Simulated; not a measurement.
Values are calculated unless marked as measured or tabulated.
No58+, 44 electrons, occupied as [Kr] 4d8.

Code: a radial shooting solver on a logarithmic mesh with Libxc functionals. Model: Dirac Kohn-Sham, exchange-only PBE, spin-unpolarised, spherical densities, finite nucleus; open shells fill j = l - 1/2 first; Fermi nuclear charge, rms radius 5.9 fm (estimated from 0.836 A^(1/3) + 0.57 fm).

Energy parts (eV):
part                   energy
total              -930224.18
kinetic            1235287.41
electron-nucleus  -2333689.63
Hartree             180328.32
exchange            -12150.27

Orbitals (lengths in bohr, moments of r in powers of bohr):
| orbital | occ. | eigenvalue (eV) | <1/r> |
|---|---|---|---|
| 1s1/2 | 2 | -152647.7 | 149.4 |
| 2s1/2 | 2 | -32249.36 | 38.80 |
| 2p1/2 | 2 | -31365.06 | 38.92 |
| 2p3/2 | 4 | -24876.49 | 25.72 |
| 3s1/2 | 2 | -10676.15 | 14.04 |
| 3p1/2 | 2 | -10269.38 | 13.97 |
| 3p3/2 | 4 | -8702.715 | 10.48 |
| 3d3/2 | 4 | -8077.797 | 10.35 |
| 3d5/2 | 6 | -7779.957 | 9.734 |
| 4s1/2 | 2 | -4828.333 | 6.484 |
| 4p1/2 | 2 | -4642.025 | 6.405 |
| 4p3/2 | 4 | -4131.716 | 5.195 |
| 4d3/2 | 4 | -3849.351 | 5.067 |
| 4d5/2 | 4 | -3751.875 | 4.847 |

The highest occupied level is 4d5/2 at -3751.9 eV. For comparison, the ionisation energy in NIST's Atomic Spectra Database is 3790 eV (theoretical). In exact Kohn-Sham theory the highest level is minus the ionisation energy, but local and semilocal functionals leave it too shallow, through self-interaction and a potential that decays too fast; potentials with the right tail come closer.

Beside tabulated values, note that spin-unpolarised runs miss the spin-polarisation part of the exchange energy of open shells.

The run behind this took 0.1 s on one thread (processor not recorded).
